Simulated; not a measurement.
Reactions of C3H2F6, SMILES `FC(F)(F)CC(F)(F)F`.

Calculated with an electronic-structure code (gas phase, PBE0-D4/def2-TZVP geometries, no zero-point term in ΔE). CCSD(T)/CBS adds triple-zeta CCSD(T) − MP2 to the extrapolated MP2 energy (def2 sets, frozen cores). This one scheme is used for every species. Functionals use def2-TZVPP. For Ga outer-core shells are correlated without core-valence functions, which leaves a few kJ/mol of doubt a bond. Scalar relativity is left out up to krypton. One conformer a species, not always the lowest.

```json
{"reaction": "`FC(F)(F)CC(F)(F)F` + `[OH][GaH2]` → `FC(F)(F)C[O][GaH2]` + trifluoromethane", "PBE0-D4 (kJ/mol)": "48", "MP2/CBS(def2) (kJ/mol)": "55", "ωB97M-V (kJ/mol)": "52", "ωB97X-V (kJ/mol)": "49", "CCSD(T)/CBS(def2) (kJ/mol)": "51"}
{"reaction": "`FC(F)(F)CC(F)(F)F` + `O[SiH](Cl)Cl` → `FC(F)(F)O[SiH](Cl)Cl` + `CC(F)(F)F`", "PBE0-D4 (kJ/mol)": "-3", "MP2/CBS(def2) (kJ/mol)": "4", "ωB97M-V (kJ/mol)": "-2", "ωB97X-V (kJ/mol)": "-3", "CCSD(T)/CBS(def2) (kJ/mol)": "2"}
{"reaction": "`FC(F)(F)CC(F)(F)F` + `OB(Cl)Cl` → `FC(F)(F)COB(Cl)Cl` + trifluoromethane", "PBE0-D4 (kJ/mol)": "62", "MP2/CBS(def2) (kJ/mol)": "64", "ωB97M-V (kJ/mol)": "65", "ωB97X-V (kJ/mol)": "62", "CCSD(T)/CBS(def2) (kJ/mol)": "62"}
{"reaction": "`FC(F)(F)CC(F)(F)F` + fluoromethane → `FCC(F)(F)F` + `CC(F)(F)F`", "PBE0-D4 (kJ/mol)": "-20", "MP2/CBS(def2) (kJ/mol)": "-19", "ωB97M-V (kJ/mol)": "-19", "ωB97X-V (kJ/mol)": "-19", "CCSD(T)/CBS(def2) (kJ/mol)": "-19"}
{"reaction": "`FC(F)(F)CC(F)(F)F` + HCl → `FC(F)(F)Cl` + `CC(F)(F)F`", "PBE0-D4 (kJ/mol)": "26", "MP2/CBS(def2) (kJ/mol)": "30", "ωB97M-V (kJ/mol)": "29", "ωB97X-V (kJ/mol)": "30", "CCSD(T)/CBS(def2) (kJ/mol)": "33"}
```

Largest T1 diagnostic: 0.015, for `[OH][GaH2]`.

Wall-clock times of runs on species here (2 to 11 atoms): PBE0-D4/def2-TZVPP single point (13 runs), 0.2 to 12 s each on 2 to 4 threads, plus one NVIDIA H100 GPU for 3 of the runs; PBE0-D4/def2-TZVP vibrational analysis (11 runs), 1.5 s to 4.6 min each on 2 to 4 threads, plus one NVIDIA H100 GPU for 2 of the runs. They ran on AMD EPYC 7R13 or Arm Neoverse V2 (where recorded). Some hosts and some GPUs were shared with other jobs. The program was a development build.
